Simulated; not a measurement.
Es+, 98 electrons, occupied as [Rn] 5f11 7s1.

Calculated with a radial shooting solver on a logarithmic mesh with Libxc functionals: scalar-relativistic Kohn-Sham, PBE, spin-unpolarised, spherical densities, finite nucleus; Fermi nuclear charge, rms radius 5.85 fm (estimated from 0.836 A^(1/3) + 0.57 fm).

Energy parts (eV):
| part | energy |
|---|---|
| total | -919589.13 |
| kinetic | 1117469.77 |
| electron-nucleus | -2360535.14 |
| Hartree | 338167.67 |
| exchange-correlation | -14691.43 |

Orbitals (lengths in bohr, moments of r in powers of bohr; <r^-3> diverges for s and p1/2):
orbital  occ.  eigenvalue (eV)      <r>       <r^4>   <1/r>  <r^-3>
1s          2        -138994.0  0.01220   1.312e-07   140.8       -
2s          2        -26754.62  0.05115  0.00001729   33.26       -
2p          6        -21609.64  0.04873  0.00001707   26.56   65330
3s          2        -6914.988   0.1322   0.0006077   12.16       -
3p          6        -5510.404   0.1382   0.0007702   10.31   16320
3d         10        -4425.329   0.1262   0.0006015   9.474    1686
4s          2        -1838.855   0.2841     0.01183   5.331       -
4p          6        -1381.353   0.3093     0.01709   4.593    4459
4d         10        -968.0388   0.3197     0.02103   4.144   426.0
4f         14        -547.3758   0.3100     0.02163   3.806   98.00
5s          2        -425.0532   0.5780      0.1945   2.461       -
5p          6        -278.8750   0.6549      0.3294   2.095    1140
5d         10        -138.2275   0.7579      0.6404   1.757   91.18
5f         11         -11.2789    1.153       6.732   1.174   10.47
6s          2         -64.6887    1.278       4.831   1.038       -
6p          6         -31.3024    1.629       13.80  0.7926   166.4
7s          1          -9.4388    3.542       301.2  0.3516       -

The highest occupied level is 7s at -9.439 eV. For comparison, the ionisation energy in NIST's Atomic Spectra Database is 12.2 eV (semi-empirical). In exact Kohn-Sham theory the highest level is minus the ionisation energy, but local and semilocal functionals leave it too shallow, through self-interaction and a potential that decays too fast; potentials with the right tail come closer.

Beside tabulated values, note that spin-unpolarised runs miss the spin-polarisation part of the exchange energy of open shells, and scalar-relativistic runs lack spin-orbit coupling.

The run behind this took 0.2 s (wall time) on one thread (processor not recorded).
